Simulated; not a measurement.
The structure below was handed to an optimiser as a first guess. C2H9ClSi2 (intended: SMILES C[C@@H]([SiH3])[SiH2]Cl), bond Si3-H12 stretched by 0.9 A.

```xyz
14

C     -0.2534     1.5281     0.1686
C      0.1257     0.0953     0.5362
Si    -1.3578    -1.0389     0.3802
Si     1.4965    -0.5394    -0.5748
Cl     3.2262     0.6089    -0.3000
H      0.6232     2.1991     0.2908
H     -0.6072     1.5867    -0.8836
H     -1.0598     1.8933     0.8398
H      0.4812     0.0671     1.5876
H     -0.9735    -2.4062     0.7612
H     -2.4290    -0.5677     1.2703
H     -2.1322    -1.0289    -1.8604
H      1.0692    -0.4577    -1.9796
H      1.7909    -1.9398    -0.2361
```
Charge 0, spin multiplicity 1.

Task: What does the optimisation end at, by PBE0/def2-TZVP, restricted?

Result: After 11 energy evaluations the energy has fallen by 238.7 kJ/mol and the intended bonds are there. Against the start: Newly counted as bonds: Si3–H12 (2.37 → 1.49 Å). The end point (C1): minimum.

Final geometry:
Distances (Å): C1–C2 1.536, C1–H6 1.093, C1–H7 1.094, C1–H8 1.093, C2–Si3 1.884, C2–Si4 1.864, C2–H9 1.099, Si3–H10 1.487, Si3–H11 1.488, Si3–H12 1.488, Si4–Cl5 2.065, Si4–H13 1.484, Si4–H14 1.483; angles (°): C2–C1–H6 111.5, C2–C1–H7 111.3, C2–C1–H8 111.4, H6–C1–H7 107.4, H6–C1–H8 107.6, H7–C1–H8 107.4, C1–C2–Si3 111.2, C1–C2–Si4 112.6, C1–C2–H9 109.9, Si3–C2–Si4 111.2, Si3–C2–H9 105.7, Si4–C2–H9 105.9, C2–Si3–H10 111.1, C2–Si3–H11 109.4, C2–Si3–H12 110.2, H10–Si3–H11 109.0, H10–Si3–H12 108.7, H11–Si3–H12 108.4, C2–Si4–Cl5 110.2, C2–Si4–H13 110.9, C2–Si4–H14 111.4, Cl5–Si4–H13 106.9, Cl5–Si4–H14 107.1, H13–Si4–H14 110.1.

Bonds are judged by distance (1.2 times the sum of covalent radii, 1.32 for bridging hydrogen, 1.5 where pieces are held stiffly; atoms across a flat four-ring of two O, N, S or halogen bridges, and doubly bridged s-block atoms, are not joined).
